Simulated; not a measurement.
closo-1,5-C2B3 (C₂H₅B₃), relaxed as a singlet with RKS r2SCAN-D4/def2-SVP, starting from the GFN2-xTB geometry. Force threshold 0.02 eV/Å.

Start:

```
atom   x (Å)   y (Å)   z (Å)
  B1  -0.162  -1.067   0.007
  B2   0.396   0.480  -0.882
  B3  -0.234   0.587   0.874
  C4   1.041  -0.155   0.383
  C5  -1.041   0.155  -0.383
  H6  -0.336  -2.215   0.015
  H7   0.822   0.996  -1.831
  H8   2.039  -0.304   0.751
  H9  -2.039   0.304  -0.751
 H10  -0.486   1.219   1.816
```

| step | energy (eV) | largest force component (eV/Å) | SCF passes |
| --- | --- | --- | --- |
| 1 | -4178.5540 | 1.074 | 25 |
| 2 | -4178.6219 | 0.367 | 29 |
| 3 | -4178.6280 | 0.052 | 29 |
| 4 | -4178.6282 | 0.003 | 29 |

Force components are those of the run's own axes.

End:

Cartesian coordinates in Å:
```
B -0.159 -1.052 0.007
B 0.391 0.473 -0.869
B -0.231 0.579 0.862
C 1.055 -0.157 0.388
C -1.055 0.157 -0.388
H -0.339 -2.236 0.015
H 0.830 1.005 -1.848
H 2.064 -0.308 0.760
H -2.064 0.308 -0.760
H -0.491 1.231 1.833
```

By distances, no bond broke or formed. The bond that changes most is B1–H6, from 1.16 to 1.20 Å (atoms count from 1).

No frequencies were taken in this run, so the end may be a saddle point.

It took 14 s on 2 threads of Arm Neoverse V1 on a shared host.
